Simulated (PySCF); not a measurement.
## How well do the runs reproduce experiment for arsenic trifluoride?

**Measured values to compare with.**

NIST CCCBDB Release 22 (SRD 101), experimental dipoles lists, for the gas: dipole moment (microwave Stark effect) 2.59 D.

The runs below try to reproduce these values; the comparison stands at the end.

Species: arsenic trifluoride, AsF₃.
Numbering: `[F:1][As:2]([F:3])[F:4]`

Geometry (PBE0-D3(BJ)/def2-TZVP, Å), atoms numbered from 1 in this order:
```
atom  x, y, z in Å
F1    -0.660   -0.647    1.155
As2    0.205    0.553    0.287
F3     1.344   -0.523   -0.411
F4    -0.852    0.591   -1.063
```

The PySCF runs (gas phase, on this PBE0-D3(BJ)/def2-TZVP geometry; no spin–orbit coupling):

| level | job | basis functions | wall time |
| --- | --- | --- | --- |
| PBE0-D3(BJ)/def2-TZVP, grid level 2 | geometry optimisation from a GFN2-xTB start shaken at random | 141 | 18 s |
| PBE0/pcSseg-2 | shieldings, charges and field gradients | 171 | 5.5 s |
| CAM-B3LYP/aug-cc-pVTZ | 10 singlets by full TDDFT, 4 Tamm–Dancoff triplets, polarisability | 197 | 9.0 s |
| PBE0/aug-cc-pVTZ | 10 singlets by full TDDFT, 4 Tamm–Dancoff triplets, polarisability, dynamic polarisability | 197 | 9.6 s |
| wB97X-D/aug-cc-pVTZ | 10 singlets by full TDDFT, 4 Tamm–Dancoff triplets, polarisability, ΔSCF ions | 197 | 15 s |

Hardware: one thread, AMD EPYC 9R45 (x86_64), shared host.

**Comparison with experiment**

**Dipole moment.** Measured: 2.59 D (NIST CCCBDB Release 22 (SRD 101), experimental dipoles).

```csv
level,computed (D),computed − measured (D),% (from the printed values)
PBE0-D3(BJ)/def2-TZVP,2.45,-0.14,-5
PBE0/pcSseg-2,2.51,-0.08,-3
CAM-B3LYP/aug-cc-pVTZ,2.55,-0.04,-2
PBE0/aug-cc-pVTZ,2.42,-0.17,-7
wB97X-D/aug-cc-pVTZ,2.46,-0.13,-5
```

Closest is CAM-B3LYP/aug-cc-pVTZ (-0.04 D), furthest PBE0/aug-cc-pVTZ (-0.17 D); one molecule doesn't rank methods. All 5 levels lie below the measurement. The computed dipoles belong to one fixed geometry; measured ones are averaged over vibrations unless marked μe. Magnitudes are compared, not signs.

No measured geometry was used, and the causes of the misses weren't examined.
